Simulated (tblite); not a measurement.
Species: C10H14.
Numbering: `[CH3:1][CH:2]([CH3:3])[C@@:4]12[C@H:5]3[C@H:6]4[C@@H:7]1[C@@:8]4([CH3:9])[C@@H:10]23` (hydrogens: H11, H12, H13 on C1; H14 on C2; H15, H16, H17 on C3; H18 on C5; H19 on C6; H20 on C7; H21, H22, H23 on C9; H24 on C10)

Computed with GFN2-xTB (tblite), gas phase: L-BFGS steps from a force-field or distance-geometry start until the largest atomic force falls under 0.01 eV/Å.

Step 5: E = -773.8940 eV
```
atom  x, y, z in Å  |  force x, y, z in eV/Å
C1     -1.9963   -1.3969   -0.4873   -0.057  -0.013   0.022
C2     -1.7141    0.0975   -0.3470    0.062  -0.002   0.009
C3     -2.5024    0.7182    0.8038   -0.054   0.021  -0.006
C4     -0.2540    0.3311   -0.1513   -0.001   0.076  -0.039
C5      0.5482    1.5825   -0.4041    0.020  -0.018  -0.016
C6      1.5499    1.1595    0.6903    0.013  -0.025   0.020
C7      0.7461   -0.0946    0.9488    0.033   0.054  -0.013
C8      1.8510   -0.1044   -0.0749    0.035   0.048   0.056
C9      3.0999   -0.9108   -0.1068   -0.003   0.033  -0.012
C10     0.8511    0.3182   -1.1755   -0.003   0.065   0.035
H11    -1.4264   -1.8163   -1.3138   -0.022   0.023   0.006
H12    -3.0553   -1.5581   -0.6726   -0.012  -0.072   0.007
H13    -1.7125   -1.9218    0.4223   -0.027   0.012   0.004
H14    -1.9868    0.6000   -1.2829   -0.094   0.000  -0.011
H15    -2.2888    1.7837    0.8784   -0.027  -0.057  -0.019
H16    -3.5684    0.5832    0.6401   -0.037   0.020   0.061
H17    -2.2266    0.2506    1.7461   -0.020  -0.026  -0.009
H18     0.2200    2.5422   -0.7716    0.116  -0.078   0.104
H19     2.1821    1.7122    1.3678   -0.135   0.030  -0.126
H20     0.6518   -0.6691    1.8572   -0.086   0.082  -0.137
H21     3.8303   -0.4358   -0.7636    0.032  -0.136   0.037
H22     3.5054   -0.9646    0.9048    0.050  -0.056  -0.126
H23     2.8859   -1.9187   -0.4633    0.120   0.019  -0.006
H24     0.7981    0.1321   -2.2373    0.098  -0.001   0.158
```

Step 6: E = -773.9001 eV
```
atom  x, y, z in Å  |  force x, y, z in eV/Å
C1     -2.0002   -1.3966   -0.4868   -0.025  -0.040   0.021
C2     -1.7139    0.0980   -0.3470   -0.058  -0.029   0.017
C3     -2.5061    0.7169    0.8033   -0.038   0.031   0.025
C4     -0.2539    0.3340   -0.1513   -0.028   0.040  -0.029
C5      0.5482    1.5851   -0.4037    0.060  -0.055  -0.012
C6      1.5501    1.1618    0.6908   -0.010  -0.055  -0.005
C7      0.7461   -0.0924    0.9503    0.023   0.058  -0.056
C8      1.8522   -0.1030   -0.0743    0.059   0.017   0.059
C9      3.1018   -0.9125   -0.1089    0.014   0.024  -0.002
C10     0.8512    0.3193   -1.1750    0.037   0.081   0.057
H11    -1.4268   -1.8144   -1.3125   -0.042   0.015   0.009
H12    -3.0605   -1.5637   -0.6731    0.074  -0.029   0.026
H13    -1.7126   -1.9209    0.4230   -0.050   0.019  -0.016
H14    -1.9927    0.5987   -1.2815   -0.066   0.015  -0.030
H15    -2.2884    1.7823    0.8766   -0.050  -0.067  -0.007
H16    -3.5753    0.5839    0.6429    0.059   0.018   0.057
H17    -2.2259    0.2486    1.7453   -0.049  -0.006  -0.033
H18     0.2251    2.5475   -0.7679    0.099  -0.083   0.087
H19     2.1788    1.7201    1.3659   -0.111   0.020  -0.103
H20     0.6441   -0.6700    1.8565   -0.057   0.103  -0.146
H21     3.8376   -0.4424   -0.7648   -0.017  -0.111   0.045
H22     3.5106   -0.9676    0.9021    0.025  -0.051  -0.131
H23     2.8934   -1.9230   -0.4659    0.080   0.072   0.014
H24     0.8053    0.1300   -2.2364    0.073   0.011   0.153
```

Task: Estimate the geometry and energy of step 7. (The exact step hangs on the optimiser's Hessian estimate; all steps are aligned on step 6, rigid shifts and turns removed.)

Result: E = -773.9062 eV, largest force 0.156 eV/Å
```
atom  x, y, z in Å  |  force x, y, z in eV/Å
C1     -2.0043   -1.3968   -0.4860    0.016  -0.043   0.014
C2     -1.7149    0.0982   -0.3468   -0.151  -0.037   0.008
C3     -2.5102    0.7157    0.8030   -0.008   0.021   0.041
C4     -0.2543    0.3375   -0.1516   -0.046  -0.009  -0.026
C5      0.5497    1.5870   -0.4031    0.070  -0.061  -0.004
C6      1.5500    1.1637    0.6910   -0.017  -0.054  -0.019
C7      0.7459   -0.0891    0.9505   -0.006   0.034  -0.087
C8      1.8544   -0.1012   -0.0730    0.050  -0.016   0.038
C9      3.1037   -0.9138   -0.1112    0.036   0.000   0.006
C10     0.8526    0.3216   -1.1733    0.072   0.056   0.068
H11    -1.4281   -1.8121   -1.3110   -0.050  -0.001   0.003
H12    -3.0649   -1.5702   -0.6732    0.122   0.011   0.039
H13    -1.7136   -1.9197    0.4237   -0.060   0.013  -0.016
H14    -2.0003    0.5974   -1.2804   -0.033   0.019  -0.033
H15    -2.2890    1.7799    0.8747   -0.062  -0.043   0.009
H16    -3.5817    0.5851    0.6470    0.114   0.011   0.043
H17    -2.2263    0.2465    1.7440   -0.067   0.007  -0.035
H18     0.2325    2.5514   -0.7623    0.068  -0.044   0.048
H19     2.1732    1.7288    1.3619   -0.057   0.031  -0.043
H20     0.6349   -0.6688    1.8530   -0.029   0.093  -0.103
H21     3.8451   -0.4514   -0.7653   -0.038  -0.050   0.021
H22     3.5167   -0.9717    0.8969    0.014  -0.040  -0.082
H23     2.9029   -1.9261   -0.4684    0.016   0.085   0.019
H24     0.8143    0.1279   -2.2323    0.045   0.018   0.090
```

The energy changes by -0.0061 eV. The first-order estimate −F·Δx gives -0.0086 eV and the mean of the old and new forces, exact on a quadratic surface, -0.0060 eV. The step makes an angle of 58° with the force vector and moves no atom by more than 0.012 Å.

Hardware: Arm Neoverse V2, one thread, shared host.
